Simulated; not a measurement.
Dispersion coefficients C6 (hartree bohr^6) between ground-configuration atoms and ions, from the Casimir-Polder integral (3/pi) of alpha_A(iw) alpha_B(iw). Method: non-relativistic Kohn-Sham, LDA (Slater exchange, Perdew-Wang correlation), spin-unpolarised, spherical densities, point nucleus; computed with a radial shooting solver on a logarithmic mesh with Libxc functionals. Response by self-consistent Sternheimer equations with the Hartree and adiabatic LDA kernel. For heavy and open-shell atoms this level of theory can miss by tens of per cent.

\begin{tabular}{lrrrrrr}
C6 & Bh & Ag2+ & Bi2+ & Hf2+ & As & Zr+ \\ \hline
Bh & 1395 &  &  &  &  &  \\
Ag2+ & 160.2 & 30.62 &  &  &  &  \\
Bi2+ & 419.4 & 63.72 & 148.1 &  &  &  \\
Hf2+ & 283.0 & 45.67 & 102.5 & 71.82 &  &  \\
As & 645.2 & 83.18 & 209.6 & 141.9 & 312.7 &  \\
Zr+ & 818.6 & 94.95 & 247.6 & 167.2 & 380.0 & 480.4 \\
\end{tabular}

Static polarisabilities (bohr^3): Bh ([Rn] 5f14 6d5 7s2) 100.4, Ag2+ ([Kr] 4d9) 5.953, Bi2+ ([Hg] 6p1) 19.84, Hf2+ ([Xe] 4f14 5d2) 13.28, As ([Ar] 3d10 4s2 4p3) 36.12, Zr+ ([Kr] 4d2 5s1) 57.57. The combination rule 2 Ca Cb / ((alpha_b/alpha_a) Ca + (alpha_a/alpha_b) Cb) gives 80.69 for Ag2+-As, against 83.18 from the integral.

Time and hardware: 6 timed runs behind this needed 0.44 to 3.9 s of wall time each (median 0.64 s), on one thread (processor not recorded).
